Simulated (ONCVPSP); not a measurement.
**Wu-Cohen ONCV dataset for selenium (Se), fully relativistic all-electron reference.**

ONCVPSP 4.0.1 was run on this input:

```
# ATOM AND REFERENCE CONFIGURATION
# atsym  z   nc   nv     iexc    psfile
  Se 34.00    5    3  -118130      upf
#
#   n    l    f
    1    0    2.00
    2    0    2.00
    2    1    6.00
    3    0    2.00
    3    1    6.00
    3    2   10.00
    4    0    2.00
    4    1    4.00
#
# PSEUDOPOTENTIAL AND OPTIMIZATION
# lmax
    2
#
#   l,   rc,      ep,       ncon, nbas, qcut
    0    1.20    0.00    4    9    4.90
    1    1.85    0.00    4    7    4.00
    2    0.85    0.00    4    8   14.50
#
# LOCAL POTENTIAL
# lloc, lpopt,  rc(5),   dvloc0
    4    5    0.55    3.00
#
# VANDERBILT-KLEINMAN-BYLANDER PROJECTORs
# l, nproj, debl
    0    2    3.10
    1    2    3.60
    2    3    1.40
#
# MODEL CORE CHARGE
# icmod, fcfact, rcfact
    3    5.25    1.20
#
# LOG DERIVATIVE ANALYSIS
# epsh1, epsh2, depsh
   -3.00    5.00    0.02
#
# OUTPUT GRID
# rlmax, drl
    6.00    0.01
#
# TEST CONFIGURATIONS
# ncnf
    4
# nvcnf
#   n    l    f
    3
    3    2   10.00
    4    0    2.00
    4    1    3.00
#
    3
    3    2   10.00
    4    0    2.00
    4    1    2.00
#
    3
    3    2   10.00
    4    0    2.00
    4    1    1.00
#
    3
    3    2    9.00
    4    0    2.00
    4    1    4.00
#
```

Command:

```bash
oncvpspr.x < Se.dat > Se.out
```

Resulting log (shortened: citation, most of the input echo, consistency checks and plot data are left out):

```
ONCVPSP  (Optimized Norm-Conservinng Vanderbilt PSeudopotential)
relativistic version 4.0.1

#   n    l    f        energy (Ha)
    1    0    2.00    -4.5930104D+02
    2    0    2.00    -5.9017988D+01
    2    1    6.00    -5.1428544D+01    -5.2963466D+01
    3    0    2.00    -7.8316295D+00
    3    1    6.00    -5.5445650D+00    -5.7606731D+00
    3    2   10.00    -1.9380473D+00    -1.9709436D+00
    4    0    2.00    -6.3609763D-01
    4    1    4.00    -2.3468147D-01    -2.4867679D-01

Reference configufation results
  iterations    23
  all-electron total energy (Ha)   -2.42959971D+03

Begin loop to  construct optimized pseudo wave functions
and semi-local pseudopoentials for all angular momenta

   Wellstate for l =  0  n =  6 kap= -1
     eigenvalue =   2.4639
     asymptotic potential =   2.9639
     half-point radius =  3.3252

Calculating optimized projector #   1

 for l=   0

    Fraction of norm inside rc  0.165188
    Optimizing pswf for qcut=   4.91 a_B^-1,  ecut=  12.05 Ha

optimize: ERROR ps0norm > uunorm, code will stop
```

The run stopped because the continuity conditions at rc already need more norm inside rc than the all-electron wave has, so norm conservation cannot be met.

The run took about 0.45 s on one core of a shared server CPU.
